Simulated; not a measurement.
Md XIII, configuration [Xe] 4f14 5d9 5f7 6s2 6p3 (not the ground configuration).

Method: scalar-relativistic Kohn-Sham, BLYP, spin-polarised, spherical densities, finite nucleus; open shells are filled with parallel spins first (spin-orbit coupling, left out, can overturn this in heavy ions); Fermi nuclear charge, rms radius 5.89 fm (estimated from 0.836 A^(1/3) + 0.57 fm); computed with a radial shooting solver on a logarithmic mesh with Libxc functionals.

Energy parts (hartree):
| part | energy |
|---|---|
| total | -35563.4985 |
| kinetic | 43708.7748 |
| electron-nucleus | -91024.6629 |
| Hartree | 12305.9609 |
| exchange-correlation | -553.5714 |

Orbitals (lengths in bohr, moments of r in powers of bohr; <r^-3> diverges for s and p1/2):
[
 {"orbital": "1s up", "occ.": "1", "eigenvalue (hartree)": "-5382.054", "<r^-3>": "-"},
 {"orbital": "1s down", "occ.": "1", "eigenvalue (hartree)": "-5382.044", "<r^-3>": "-"},
 {"orbital": "2s up", "occ.": "1", "eigenvalue (hartree)": "-1051.225", "<r^-3>": "-"},
 {"orbital": "2s down", "occ.": "1", "eigenvalue (hartree)": "-1051.207", "<r^-3>": "-"},
 {"orbital": "2p up", "occ.": "3", "eigenvalue (hartree)": "-842.7722", "<r^-3>": "71470"},
 {"orbital": "2p down", "occ.": "3", "eigenvalue (hartree)": "-842.7532", "<r^-3>": "71470"},
 {"orbital": "3s up", "occ.": "1", "eigenvalue (hartree)": "-279.3900", "<r^-3>": "-"},
 {"orbital": "3s down", "occ.": "1", "eigenvalue (hartree)": "-279.3239", "<r^-3>": "-"},
 {"orbital": "3p up", "occ.": "3", "eigenvalue (hartree)": "-222.7256", "<r^-3>": "18000"},
 {"orbital": "3p down", "occ.": "3", "eigenvalue (hartree)": "-222.6549", "<r^-3>": "18000"},
 {"orbital": "3d up", "occ.": "5", "eigenvalue (hartree)": "-180.4666", "<r^-3>": "1817"},
 {"orbital": "3d down", "occ.": "5", "eigenvalue (hartree)": "-180.4051", "<r^-3>": "1818"},
 {"orbital": "4s up", "occ.": "1", "eigenvalue (hartree)": "-81.00664", "<r^-3>": "-"},
 {"orbital": "4s down", "occ.": "1", "eigenvalue (hartree)": "-80.95284", "<r^-3>": "-"},
 {"orbital": "4p up", "occ.": "3", "eigenvalue (hartree)": "-62.55275", "<r^-3>": "4978"},
 {"orbital": "4p down", "occ.": "3", "eigenvalue (hartree)": "-62.50541", "<r^-3>": "4975"},
 {"orbital": "4d up", "occ.": "5", "eigenvalue (hartree)": "-46.44806", "<r^-3>": "466.8"},
 {"orbital": "4d down", "occ.": "5", "eigenvalue (hartree)": "-46.39453", "<r^-3>": "466.7"},
 {"orbital": "4f up", "occ.": "7", "eigenvalue (hartree)": "-30.28657", "<r^-3>": "108.1"},
 {"orbital": "4f down", "occ.": "7", "eigenvalue (hartree)": "-30.21310", "<r^-3>": "108.1"},
 {"orbital": "5s up", "occ.": "1", "eigenvalue (hartree)": "-25.05829", "<r^-3>": "-"},
 {"orbital": "5s down", "occ.": "1", "eigenvalue (hartree)": "-24.83658", "<r^-3>": "-"},
 {"orbital": "5p up", "occ.": "3", "eigenvalue (hartree)": "-19.04701", "<r^-3>": "1331"},
 {"orbital": "5p down", "occ.": "3", "eigenvalue (hartree)": "-18.78421", "<r^-3>": "1344"},
 {"orbital": "5d up", "occ.": "5", "eigenvalue (hartree)": "-13.37475", "<r^-3>": "109.4"},
 {"orbital": "5d down", "occ.": "4", "eigenvalue (hartree)": "-13.08679", "<r^-3>": "110.5"},
 {"orbital": "5f up", "occ.": "7", "eigenvalue (hartree)": "-7.96159", "<r^-3>": "18.15"},
 {"orbital": "5f down", "occ.": "0", "eigenvalue (hartree)": "-7.66148", "<r^-3>": "18.25"},
 {"orbital": "6s up", "occ.": "1", "eigenvalue (hartree)": "-9.53976", "<r^-3>": "-"},
 {"orbital": "6s down", "occ.": "1", "eigenvalue (hartree)": "-9.25773", "<r^-3>": "-"},
 {"orbital": "6p up", "occ.": "3", "eigenvalue (hartree)": "-7.66208", "<r^-3>": "347.3"},
 {"orbital": "6p down", "occ.": "0", "eigenvalue (hartree)": "-7.41712", "<r^-3>": "334.3"}
]

The highest occupied level is 6p up at -208.50 eV. Spin moment in Bohr magnetons: 11. The spin density at the nucleus is -130.8 e/bohr^3 (1s -17.3, 2s -14.0, 3s -49.4, 4s 65.8, 5s -193.8, 6s 77.9). The density falls to 0.001 e/bohr^3 at r = 2.44 bohr. The electron density at the nucleus is 1.497e+07 e/bohr^3 (large components only).

Timing: the run behind this took 0.24 s of wall time on one thread (processor not recorded).
